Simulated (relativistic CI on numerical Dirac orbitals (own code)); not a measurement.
Fm XLVII: q coefficients and field-shift factors

Method of calculation: Dirac-Coulomb-Breit CI, orbitals from a KLI potential per configuration, derivatives by finite differences, unscaled Slater integrals, QED left out (own radial code, finite nucleus).

Configurations in the expansion (outside the closed core [Ar] 3d10 4p6 4d10): 4s²4f⁸, 4s4f⁹, 4f¹⁰. Levels of other configurations are missing.

With x = (α/α₀)² − 1 an excitation energy changes as ω = ω₀ + qx; K = 2q/ω₀ is the relative enhancement. Terms are leading LS components, so labels can repeat. The field-shift factor is F = δν/δ⟨r²⟩ for the transition from the lowest level.

Lowest level 4s²4f⁸ ⁵G6.

```tsv
Level	ω₀ (cm⁻¹)	q (cm⁻¹)	F (GHz/fm²)
4s²4f⁸ ³F4	15157.8	-4525	-0.212
4s²4f⁸ ³P2	60782.2	8975	3.17
4s²4f⁸ ³P0	118197.0	54020	11.2
4s²4f⁸ ⁷F5	126692.8	162400	26.8
4s²4f⁸ ⁷F6	136123.1	140000	24.1
4s²4f⁸ ⁷F3	142503.6	162000	27.2
4s²4f⁸ ⁵D4	168392.3	142100	25.5
4s²4f⁸ ⁵D1	169142.2	174000	29.7
4s²4f⁸ ³M10	172764.5	134400	25.2
4s²4f⁸ ³I7	179747.9	138800	25.7
4s²4f⁸ ³K8	196021.8	140400	26.6
4s²4f⁸ ³G5	199870.2	147100	27.4
4s²4f⁸ ³L9	204287.3	140200	27
4s²4f⁸ ³F3	212341.1	153400	28.6
4s²4f⁸ ³H6	213765.1	142200	27.3
4s²4f⁸ ³H5	215102.2	141700	27.2
4s²4f⁸ ³F2	225763.2	155200	29.3
4s²4f⁸ ³I7	227558.7	140600	27.7
4s²4f⁸ ⁵P2	246338.2	162300	31
4s²4f⁸ ⁵G4	249693.2	181800	33.9
4s²4f⁸ ⁵D3	252731.6	157700	30.6
4s²4f⁸ ⁵H6	257011.7	156200	30.8
4s²4f⁸ ³H4	260642.2	152400	30.3
```

At this charge energies of transitions that change n are usually good to better than 1 %, and those within a shell (Δn = 0) to a few per cent.

**Question.** Which transition from the lowest level has the largest |K|?

**Answer.** 4s²4f⁸ ⁷F5 at 126692.8 cm⁻¹, K = 2.56.
